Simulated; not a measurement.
Reactions of `N=[CH][AlH][OH]`.

Program: an electronic-structure code. Geometries: PBE0-D4/def2-TZVP. ΔE: electronic, gas phase. CCSD(T)/CBS is the MP2 limit (def2-TZVPP, def2-QZVPP) plus CCSD(T) − MP2 in def2-TZVPP, frozen cores. This one scheme is used for every species. Functionals use def2-TZVPP. Each species was taken in one conformer, which may not be the lowest.

```csv
reaction,CCSD(T)/def2-SVP (eV),RPA@PBE/def2-TZVPP (eV),CCSD(T)/CBS(def2) (eV)
`N=[CH][AlH][OH]` → `[NH2][AlH][CH]=O`,0.38,0.47,0.52
`N=[CH][AlH][OH]` + NH₃ → `[NH2][AlH][OH]` + `C=N`,-1.07,-1.01,-1.05
`N=[CH][AlH][OH]` + CH₄ → `[CH3][AlH][CH]=N` + H₂O,1.59,1.52,1.51
`N=[CH][AlH][OH]` + CH₃SH → `C[S][AlH][OH]` + `C=N`,-1.20,-1.14,-1.24
`N=[CH][AlH][OH]` + NH₃ → `N=[CH][AlH][NH2]` + H₂O,0.44,0.46,0.43
`N=[CH][AlH][OH]` + CH₃NH₂ → `C[NH][AlH][OH]` + `C=N`,-1.07,-1.01,-1.03
`N=[CH][AlH][OH]` + `N[SiH3]` → `[OH][AlH][NH][SiH3]` + `C=N`,-1.24,-1.17,-1.18
`N=[CH][AlH][OH]` + H–F → `N=[CH][AlH][F]` + H₂O,-0.51,-0.47,-0.48
`N=[CH][AlH][OH]` → `N=C[O][AlH2]`,-0.06,0.13,0.18
`N=[CH][AlH][OH]` + `C#CS` → `[OH][AlH][C]#CS` + `C=N`,-0.88,-0.87,-0.86
```

Largest T1 diagnostic: 0.015, for `[NH2][AlH][CH]=O`.

Wall times of runs on species here (2 to 10 atoms): CCSD(T)/def2-SVP single point (20 runs), 0.15 to 6.5 s each; PBE0-D4/def2-TZVP vibrational analysis (20 runs), 0.8 s to 2.8 min each. They ran on 2 to 4 threads of various AMD EPYC, Arm Neoverse and Intel Xeon processors (where recorded). Some hosts were shared with other jobs. The program was a development build.
